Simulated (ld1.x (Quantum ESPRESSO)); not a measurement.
# Pseudopotential generation for manganese: RRKJ, LDA (PZ), non-relativistic.

ld1.x (Quantum ESPRESSO) 7.5 input, shortened:

```
&input
   title='Mn', zed=25., rel=0, dft='PZ', iswitch=3,
   config='[Ar] 3d5 4s1.75 4p0.25'
 /
 &inputp
   pseudotype=2, tm=.false., lloc=0,
   nlcc=.true., new_core_ps=.true.
 /
3
3P  2  1   6.00   0.00  1.40  1.40  0.0
3D  3  2   5.00   0.00  1.55  1.55  0.0
4S  1  0   1.75   0.00  2.60  2.60  0.0
 &test
   configts(1)='3p6 3d5 4s1.75 4p0.25'
 /
```

Occupied shells without a wave of their own: 4p. They enter only through the test configuration that unscreens the potential, and ld1.x also counts them in the model core charge.

All-electron outer shells of the reference configuration (LDA (PZ), non-relativistic, ld1.x):

| shell | level (eV) | outermost node (bohr) | outermost maximum (bohr) |
| --- | --- | --- | --- |
| 3s | -84.13 | 0.35 | 0.75 |
| 3p | -54.60 | 0.31 | 0.75 |
| 3d | -7.65 | – | 0.75 |
| 4s | -5.47 | 1.07 | 2.51 |
| 4p | -1.71 | 1.16 | 3.38 |

Question: Estimate the cutoffs (Ry, on a coarse ladder) from which the occupation-weighted sum of valence levels, in a spherical-Bessel basis at the reference potential, stays within 10 and 1 mRy of its value at 400 Ry.

Answer: 70 Ry and 110 Ry.

Question: Does the potential have ghost states?

Answer: No extra level below or beside the all-electron valence levels (p, d, s, f tested).

Question: Which valence shell sets the plane-wave cutoff?

Answer: 3d: its level needs 80 Ry to come within 1 mRy, against 60 Ry for 3p.

Question: Tests: 3p6 3d5 4s2 4p0; 3p6 3d5 4s1 4p0; 3p6 3d5 4s0 4p0; 3p6 3d3 4s0 4p0; 3p6 3d5 4s1.5 4p0; 3p6 3d6 4s0 4p0; 3p6 3d6 4s1 4p0. Which has the largest error in its energy relative to the reference configuration, and how large is it?

Answer: 3p6 3d5 4s0 4p0, with +248 meV (all-electron minus pseudo) on +23.30 eV.

ld1.x takes every shell without a wave as core, so the model core holds the 4p electrons as well and exchange and correlation see them twice. This cancels in the reference configuration, but the file is broken for other ones, and its errors say nothing about a proper core correction.

Cost: the calculation behind this took 1 s (wall time) on one thread (processor not recorded).
